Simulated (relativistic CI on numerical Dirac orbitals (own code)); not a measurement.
Line list: Electric-dipole lines, No75+

Calculated at this level of theory: Dirac-Coulomb-Breit CI, KLI orbitals optimised for each configuration, QED by a radiative potential, unscaled Slater integrals (own radial code, finite nucleus).

Configurations in the expansion (outside the closed core [Ne]): 3s²3p⁶3d⁹, 3s²3p⁵3d¹⁰, 3s3p⁶3d¹⁰, 3s²3p⁶3d⁸4s, 3s²3p⁶3d⁸4p, 3s²3p⁴3d¹⁰4s, 3s²3p⁶3d⁸4d, 3s²3p⁵3d⁹4s, 3s²3p⁶3d⁸4f, 3s²3p⁴3d¹⁰4p, 3s²3p⁶3d⁷4s², 3s²3p⁵3d⁹4p, 3s²3p⁴3d¹⁰4d, 3s3p⁵3d¹⁰4s, 3s²3p⁶3d⁷4s4p, 3s²3p⁵3d⁹4d, 3s²3p⁶3d⁷4s4d, 3s²3p⁶3d⁸5s, 3s3p⁵3d¹⁰4p, 3s²3p⁶3d⁷4p², 3s²3p⁵3d⁹4f, 3s²3p⁵3d⁸4s², 3s3p⁶3d⁹4s, 3s²3p⁶3d⁸5p, 3s3p⁵3d¹⁰4d, 3s²3p⁶3d⁷4p4d, 3s²3p⁶3d⁸5d, 3s²3p⁵3d⁸4s4p, 3s²3p⁶3d⁸5f, 3p⁶3d¹⁰4s, 3s²3p⁶3d⁸5g, 3s3p⁶3d⁹4p, 3s²3p⁶3d⁷4d², 3s²3p⁵3d⁸4s4d, 3s²3p⁵3d⁸4p², 3p⁶3d¹⁰4p. Levels of other configurations are missing.

| λ vac (nm) | Lower | Upper | A (s⁻¹) | log gf | S velocity/length |
| --- | --- | --- | --- | --- | --- |
| 0.22783 | 3s²3p⁶3d⁹ ²D5/2 [1] | 3s²3p⁵3d⁹4d ²F°7/2 [307] | 2.51e+14 | 0.19 | 0.97 |
| 0.22791 | 3s²3p⁶3d⁹ ²D5/2 [1] | 3s²3p⁵3d⁹4d ²D°5/2 [306] | 2.79e+14 | 0.12 | 1.00 |
| 0.22826 | 3s²3p⁶3d⁹ ²D3/2 [2] | 3s²3p⁵3d⁹4d ²D°3/2 [374] | 4.57e+14 | 0.15 | 0.98 |
| 0.22834 | 3s²3p⁶3d⁹ ²D3/2 [2] | 3s²3p⁵3d⁹4d ²F°5/2 [373] | 3.97e+14 | 0.27 | 0.98 |
| 0.22902 | 3s²3p⁶3d⁹ ²D5/2 [1] | 3s²3p⁵3d⁹4d ²F°7/2 [289] | 1.86e+14 | 0.07 | 0.98 |
| 0.22970 | 3s²3p⁶3d⁹ ²D5/2 [1] | 3s²3p⁵3d⁹4d ²D°5/2 [283] | 2.70e+14 | 0.11 | 0.96 |
| 0.24183 | 3s²3p⁶3d⁹ ²D3/2 [2] | 3s²3p⁶3d⁸4f ²F°5/2 [302] | 8.25e+14 | 0.64 | 0.97 |
| 0.24234 | 3s²3p⁶3d⁹ ²D5/2 [1] | 3s²3p⁶3d⁸4f ²D°5/2 [226] | 1.49e+15 | 0.90 | 0.95 |
| 0.24243 | 3s²3p⁶3d⁹ ²D5/2 [1] | 3s²3p⁶3d⁸4f ²F°7/2 [223] | 1.54e+15 | 1.04 | 0.97 |
| 0.24261 | 3s²3p⁶3d⁹ ²D5/2 [1] | 3s²3p⁶3d⁸4f ²P°3/2 [222] | 1.18e+15 | 0.62 | 0.95 |
| 0.24283 | 3s²3p⁶3d⁹ ²D3/2 [2] | 3s²3p⁶3d⁸4f ²D°3/2 [290] | 1.18e+15 | 0.62 | 0.95 |
| 0.24287 | 3s²3p⁶3d⁹ ²D3/2 [2] | 3s²3p⁶3d⁸4f ²F°5/2 [288] | 7.51e+14 | 0.60 | 0.97 |
| 0.25541 | 3s²3p⁶3d⁹ ²D3/2 [2] | 3s²3p⁶3d⁸4f ²P°1/2 [246] | 1.68e+15 | 0.52 | 0.95 |
| 0.25542 | 3s²3p⁶3d⁹ ²D5/2 [1] | 3s²3p⁶3d⁸4f ²F°7/2 [171] | 5.66e+14 | 0.65 | 0.97 |
| 0.25548 | 3s²3p⁶3d⁹ ²D3/2 [2] | 3s²3p⁶3d⁸4f ²D°3/2 [245] | 1.44e+15 | 0.75 | 0.95 |
| 0.25565 | 3s²3p⁶3d⁹ ²D3/2 [2] | 3s²3p⁶3d⁸4f ²F°5/2 [244] | 1.29e+15 | 0.88 | 0.97 |
| 0.25604 | 3s²3p⁵3d¹⁰ ²P°3/2 [3] | 3s²3p⁵3d⁹4f ²D5/2 [380] | 1.11e+15 | 0.82 | 0.95 |
| 0.25616 | 3s²3p⁶3d⁹ ²D5/2 [1] | 3s²3p⁶3d⁸4f ²F°7/2 [163] | 7.08e+14 | 0.75 | 0.96 |
| 0.25618 | 3s²3p⁶3d⁹ ²D5/2 [1] | 3s²3p⁶3d⁸4f ²D°5/2 [162] | 1.09e+15 | 0.81 | 0.95 |
| 0.25636 | 3s²3p⁵3d¹⁰ ²P°3/2 [3] | 3s²3p⁵3d⁹4f ²P3/2 [376] | 1.12e+15 | 0.64 | 0.97 |
| 0.25706 | 3s²3p⁵3d¹⁰ ²P°3/2 [3] | 3s²3p⁵3d⁹4f ²P1/2 [365] | 1.08e+15 | 0.33 | 0.96 |
| 0.25729 | 3s²3p⁶3d⁹ ²D5/2 [1] | 3s²3p⁶3d⁸4f ²P°3/2 [153] | 4.41e+14 | 0.24 | 0.96 |
| 1.3497 | 3s²3p⁶3d⁸4s ²F7/2 [7] | 3s²3p⁵3d⁹4s ²D°5/2 [52] | 1.13e+13 | 0.27 | 0.92 |
| 1.3520 | 3s²3p⁶3d⁸4s ⁴F9/2 [6] | 3s²3p⁵3d⁹4s ⁴D°7/2 [51] | 9.40e+12 | 0.31 | 0.91 |
| 1.5072 | 3s²3p⁶3d⁸4p ²G°9/2 [12] | 3s²3p⁶3d⁸4d ²H11/2 [57] | 1.08e+13 | 0.65 | 1.06 |
| 1.6216 | 3s²3p⁶3d⁸4s ²D5/2 [8] | 3s²3p⁶3d⁸4p ²F°7/2 [41] | 7.96e+12 | 0.40 | 1.02 |
| 1.6220 | 3s²3p⁶3d⁸4s ⁴F9/2 [6] | 3s²3p⁶3d⁸4p ⁴F°9/2 [37] | 4.94e+12 | 0.29 | 0.98 |
| 1.6301 | 3s²3p⁶3d⁸4s ⁴F7/2 [16] | 3s²3p⁶3d⁸4p ⁴G°9/2 [67] | 9.19e+12 | 0.56 | 1.03 |
| 1.6314 | 3s²3p⁶3d⁸4s ⁴F9/2 [6] | 3s²3p⁶3d⁸4p ⁴G°11/2 [35] | 9.13e+12 | 0.64 | 1.04 |
| 1.6362 | 3s²3p⁶3d⁸4s ²G9/2 [20] | 3s²3p⁶3d⁸4p ²H°11/2 [75] | 9.08e+12 | 0.64 | 1.05 |

Terms are leading LS components. Brackets give the number of a level in order of energy, since labels repeat. The list gives strong lines, with weight on those to low levels, among the lowest 400 of 5278 levels, so that lines to higher ones, which can be the strongest, are missing. Levels whose partners in the same complex of configurations lie outside the list can be far off, and so can their lines. Rates are taken at the computed energies, electric ones in the length gauge. A velocity-to-length ratio far from 1 marks an uncertain rate.

At this charge energies of transitions that change n are usually good to better than 1 %, and those within a shell (Δn = 0) to a few per cent.

LS names give the leading component of a level, which can be under half, so a name can repeat, a term be missing and a line seem to break the LS rules.

Cost: the run behind this took 5.3 s of wall time on one thread (processor not recorded).
